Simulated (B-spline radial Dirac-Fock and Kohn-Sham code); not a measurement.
**Magnetic form factor of the 5f shell of Md³⁺**

System: the Md³⁺ ion, configuration [Rn] 5f10 7s2 (not the ground configuration).

Model: Dirac-Fock densities. Program: an atomic code on a B-spline grid. ⟨j_K⟩ is the integral of the 5f radial density with the spherical Bessel function j_K(4πsr), s = sin θ/λ.

Hund's rules give S = 2, L = 6, J = 8 for 5f10, so g = 1.250, and the dipole approximation is F = ⟨j0⟩ + C₂⟨j2⟩ with C₂ = (2 − g)/g = 0.600.

```csv
s (Å⁻¹),⟨j0⟩,⟨j2⟩,⟨j4⟩,⟨j6⟩,F (dipole)
0,1.0000,0.0000,0.0000,0.0000,1.0000
0.05,0.9799,0.0080,0.0000,0.0000,0.9847
0.06,0.9712,0.0115,0.0001,0.0000,0.9780
0.08,0.9494,0.0200,0.0002,0.0000,0.9614
0.1,0.9221,0.0306,0.0004,0.0000,0.9405
0.12,0.8899,0.0429,0.0009,0.0000,0.9156
0.16,0.8132,0.0712,0.0025,0.0001,0.8560
0.2,0.7247,0.1022,0.0056,0.0002,0.7860
0.25,0.6056,0.1404,0.0119,0.0007,0.6899
0.31,0.4632,0.1795,0.0233,0.0021,0.5709
0.39,0.2938,0.2128,0.0433,0.0060,0.4215
0.49,0.1354,0.2209,0.0709,0.0145,0.2679
0.62,0.0198,0.1892,0.0998,0.0304,0.1333
0.78,-0.0233,0.1233,0.1137,0.0510,0.0506
0.99,-0.0081,0.0477,0.0994,0.0684,0.0205
1.25,0.0220,0.0024,0.0602,0.0685,0.0234
1.57,0.0301,-0.0035,0.0200,0.0487,0.0280
```

Radial moments of the shell: ⟨r²⟩ = 1.104, ⟨r⁴⟩ = 2.197, ⟨r⁶⟩ = 7.431 in powers of bohr.

Values without a named source are computed, but for edge energies of neutral atoms, which are taken from tables.
